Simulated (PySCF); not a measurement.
Someone meant to run WB97X/3-21G in PySCF on Sn, charge -1, quartet (all electrons, no relativity).

Input for PySCF:
```python
from pyscf import gto, scf, dft

mol = gto.Mole()
mol.atom = '''
    Sn    0.000000    0.000000    0.000000
'''
mol.basis = '3-21g'
mol.charge = -1
mol.spin = 5
mol.verbose = 4
mol.build()

mf = dft.UKS(mol)
mf.xc = 'wb97x'
mf.kernel()
mf.analyze()
```

Output, abridged:

```
PySCF version 2.14.0

[INPUT] verbose = 4
[INPUT] num. atoms = 1
[INPUT] num. electrons = 51
[INPUT] charge = -1
[INPUT] spin (= nelec alpha-beta = 2S) = 5
[INPUT] symmetry False subgroup None
[INPUT] Mole.unit = angstrom
[INPUT] Symbol           X                Y                Z      unit          X                Y                Z       unit  Magmom
[...]
nuclear repulsion = 0
number of shells = 13
number of NR pGTOs = 81
number of NR cGTOs = 31
basis = 3-21g
ecp = {}

******** <class 'pyscf.dft.uks.UKS'> ********
method = UKS
initial guess = minao
damping factor = 0
level_shift factor = 0
DIIS = <class 'pyscf.scf.diis.CDIIS'>
diis_start_cycle = 1
diis_space = 8
diis_damp = 0
SCF conv_tol = 1e-09
SCF conv_tol_grad = None
SCF max_cycles = 50
direct_scf = True
direct_scf_tol = 1e-13
number electrons alpha = 28  beta = 23
XC library pyscf.dft.libxc version 7.1.2
    S. Lehtola, C. Steigemann, M. J. T. Oliveira, and M. A. L. Marques,  SoftwareX 7, 1–5 (2018)
XC functionals = wb97x
    J.-D. Chai and M. Head-Gordon,  J. Chem. Phys. 128, 084106 (2008)
radial grids:
    Treutler-Ahlrichs [JCP 102, 346 (1995); DOI:10.1063/1.469408] (M4) radial grids

becke partition: Becke, JCP 88, 2547 (1988); DOI:10.1063/1.454033
pruning grids: <function nwchem_prune>
grids dens level: 3
symmetrized grids: False
atomic radii adjust function: <function treutler_atomic_radii_adjust>
small_rho_cutoff = 0
Set gradient conv threshold to 3.16228e-05
tot grids = 21960
init E= -5985.77442974551

cycle= 1 E= -5998.41358724323  delta_E= -12.6  |g|= 0.0599  |ddm|= 6.82

cycle= 2 E= -5998.415518478  delta_E= -0.00193  |g|= 0.00632  |ddm|= 0.142

cycle= 3 E= -5998.41559408831  delta_E= -7.56e-05  |g|= 0.00154  |ddm|= 0.0267

cycle= 4 E= -5998.41559888102  delta_E= -4.79e-06  |g|= 0.0001  |ddm|= 0.00834

cycle= 5 E= -5998.41559888685  delta_E= -5.84e-09  |g|= 2.86e-06  |ddm|= 0.000287

cycle= 6 E= -5998.41559888686  delta_E= -9.09e-12  |g|= 7.4e-08  |ddm|= 6.59e-06

Extra cycle  E= -5998.41559888687  delta_E= -5.46e-12  |g|= 8.31e-09  |ddm|= 1.12e-07
converged SCF energy = -5998.41559888687  <S^2> = 8.7500059  2S+1 = 6.000002
**** SCF Summaries ****
Total Energy =                       -5998.415598886867883
Nuclear Repulsion Energy =               0.000000000000000
One-electron Energy =                -8284.907237315332168
Two-electron Energy =                 2286.491638428464285
Two-electron Coulomb Energy =         2447.943573738916712
DFT Exchange-Correlation Energy =     -161.451935310452313
**** MO energy ****
                             alpha | beta                alpha | beta
[...]
To work with the spin densities directly, `use mulliken_meta_spin()` only printing them here.

 ** Mulliken spin pop alpha/beta on meta-lowdin orthogonal AOs **
 ** Mulliken Spin Density (per AO)  **
spin_pop of  0 Sn 1s        0.00000
spin_pop of  0 Sn 2s        0.00003
spin_pop of  0 Sn 3s        0.00022
spin_pop of  0 Sn 4s        0.00113
spin_pop of  0 Sn 5s        0.99910
spin_pop of  0 Sn 6s        0.99951
spin_pop of  0 Sn 2px       0.00000
spin_pop of  0 Sn 2py       0.00000
spin_pop of  0 Sn 2pz       0.00000
spin_pop of  0 Sn 3px       0.00002
spin_pop of  0 Sn 3py       0.00002
spin_pop of  0 Sn 3pz       0.00002
spin_pop of  0 Sn 4px       0.00006
spin_pop of  0 Sn 4py       0.00006
spin_pop of  0 Sn 4pz       0.00006
spin_pop of  0 Sn 5px       0.99646
spin_pop of  0 Sn 5py       0.99646
spin_pop of  0 Sn 5pz       0.99646
spin_pop of  0 Sn 6px       0.00345
spin_pop of  0 Sn 6py       0.00345
spin_pop of  0 Sn 6pz       0.00345
spin_pop of  0 Sn 3dxy      0.00000
spin_pop of  0 Sn 3dyz     -0.00000
spin_pop of  0 Sn 3dz^2     0.00000
spin_pop of  0 Sn 3dxz      0.00000
spin_pop of  0 Sn 3dx2-y2   -0.00000
spin_pop of  0 Sn 4dxy     -0.00000
spin_pop of  0 Sn 4dyz     -0.00000
spin_pop of  0 Sn 4dz^2    -0.00000
spin_pop of  0 Sn 4dxz      0.00000
spin_pop of  0 Sn 4dx2-y2    0.00000
 ** Mulliken Spin Density (per atom)  **
spin density of  0 Sn =      5.00000
 ** Mulliken pop alpha/beta on meta-lowdin orthogonal AOs **
 ** Mulliken pop       alpha | beta **
[...]
In total            28.00000 | 23.00000
 ** Mulliken atomic charges   ( Nelec_alpha | Nelec_beta ) **
charge of  0Sn =     -1.00000  (    28.00000     23.00000 )

WARN: System has nonzero charge -1; the dipole moment is origin-dependent.
Location of origin: [0. 0. 0.]

Dipole moment(X, Y, Z, Debye): -0.00000, -0.00000, -0.00000
```

Question: What went wrong, and how is it mended?

Answer: The spin was typed as 5, another state of the same parity. The run ends without an error, but with the wrong result: -5998.41560 Eh against -5998.86765 Eh for the correct input (283.7 kcal/mol). Signs: electrons (alpha, beta) 28, 23 in place of 27, 24; <S^2> 8.75 in place of 3.75. Mend: spin=3.
```diff
 mol.charge = -1
-mol.spin = 5
+mol.spin = 3
 mol.build()
```
